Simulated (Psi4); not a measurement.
The Psi4 input:
```
memory 2 GB

molecule mol {
0 2
C    -0.879281    0.003510    0.015641
O    -0.818830   -1.011327    0.656700
O     0.170849    0.700151   -0.446594
H    -1.802591    0.513737   -0.288524
C     1.414846    0.280287   -0.206134
H     1.577655   -0.618866    0.359629
H     2.195402    0.891757   -0.608989
}

set {
  basis sto-3g
  reference uks
}

energy('revpbe')
print_variables()
```

Q: What does this run give for the total energy, <S^2>?

A: 
total energy: -225.2896 Eh
<S^2>: 0.754

These values belong to the state on which the SCF converged, which isn't shown to be the lowest.
